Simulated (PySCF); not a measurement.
Work out the structure from these simulated measurements.

Formula: C8H6.

| Item | Value |
| --- | --- |
| 13C NMR | chemical shifts (computed TMS as zero) by class: 139.6 (2 C), 134.0 (1 C), 133.8 (2 C), 126.9 (1 C), 89.2 (1 C), 87.4 (1 C) ppm [GIAO PBE0/pcSseg-1] |
| Rotational structure | rotational constants A, B, C: 5.752, 1.557, 1.225 GHz [GFN2-xTB] |
| Dipole | 0.71 D [wB97X-D/def2-SVPD] |
| Triplet | lowest triplet excitation (Tamm–Dancoff): 3.74 eV [TDA wB97X-D/def2-SVPD] |
| UV, strongest line | among the 8 lowest singlet transitions: S5 at 6.63 eV (187 nm, f = 0.324) [TDDFT wB97X-D/def2-SVPD] |
| 1H NMR | chemical shifts (computed TMS as zero) by class: 7.90 (2 H), 7.63 (2 H), 7.61 (1 H), 2.81 (1 H) ppm [GIAO PBE0/pcSseg-1] |

Electronic properties: PySCF, gas phase, density fitting. Levels stand in brackets. Isolated species at its GFN2-xTB geometry, gas phase. NMR values are class means; diastereotopic atoms form classes of their own.

Problem. Give a SMILES that accounts for the data.

Solution. Numbering: `[CH:1]#[C:2][c:3]1[cH:4][cH:5][cH:6][cH:7][cH:8]1`. Its formula, C8H6, gives 6 degrees of unsaturation: 1 ring and 5 π bonds in the structure found (Kekulé form). 8 carbons fall into 6 classes; from least to most shielded: aromatic CH carbon [C4/C8] (139.6 ppm, 2 C), aromatic CH carbon [C6] (134.0 ppm), aromatic CH carbon [C5/C7] (133.8 ppm, 2 C), substituted aromatic carbon [C3] (126.9 ppm), alkyne carbon [C2] (89.2 ppm), terminal alkyne carbon [C1] (87.4 ppm). Hydrogen classes from least to most shielded: 2 H on the ortho carbons, C4/C8 (7.90 ppm), 2 H on the meta carbons, C5/C7 (7.63 ppm), 1 H on the para carbon, C6 (7.61 ppm), 1 H on a terminal alkyne carbon, C1 (2.81 ppm). The optimised geometry has point group C2v and is an asymmetric top. Structure: phenylacetylene, `C#Cc1ccccc1`. Computed isomers that give other values at the same levels: `C#CC1=C(C#C)CC1` (13C chemical shifts (computed TMS as zero) by class: 142.1 (2 C), 96.1 (2 C), 82.6 (2 C), 33.5 (2 C) ppm); `C#CC1=CC(=C)C=C1` (13C chemical shifts (computed TMS as zero) by class: 159.7 (1 C), 143.5 (1 C), 137.7 (1 C), 134.6 (1 C), 134.6 (1 C), 131.3 (1 C), 94.7 (1 C), 85.3 (1 C) ppm); `C#C[C@@]12C=C[C@H]3[C@@H]1[C@H]32` (rotational constant A: 5.461 GHz; this holds for the one conformer computed). The assignments are read from this structure; whether some other isomer fits the data as well wasn't checked.

Timing: 5 timed runs behind this (inputs of 14 atoms) needed 14 to 53 s of wall time each (median 25 s), on one thread of Arm Neoverse V1 or Arm Neoverse V2 (where recorded). For example: PBE0/pcSseg-1 NMR shielding (3 runs), 14 to 31 s each; TDDFT wB97X-D/def2-SVPD, 53 s. Each time covers all that its run computed. Some hosts were shared, so the times are rough.
